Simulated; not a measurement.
Rn LVIII, 29 electrons, occupied as [Ar] 3d10 4s1. Method: Dirac Kohn-Sham, BLYP, spin-unpolarised, spherical densities, point nucleus; computed with a radial shooting solver on a logarithmic mesh with Libxc functionals.

Spin-orbit splittings of the eigenvalues, e(l+1/2) - e(l-1/2), with zeta = 2 splitting/(2l+1) and mean radii in bohr:

shell	occ.	splitting (eV)	zeta (eV)	<r> j=l-1/2	<r> j=l+1/2
2p	6	2768	1845	0.05088	0.06025
3p	6	656.2	437.5	0.1499	0.1656
3d	10	140.0	56.01	0.1428	0.1475
4p	0	231.0	154.0	0.3078	0.3297

Run time: the run behind this took 0.13 s (wall time) on one thread (processor not recorded).
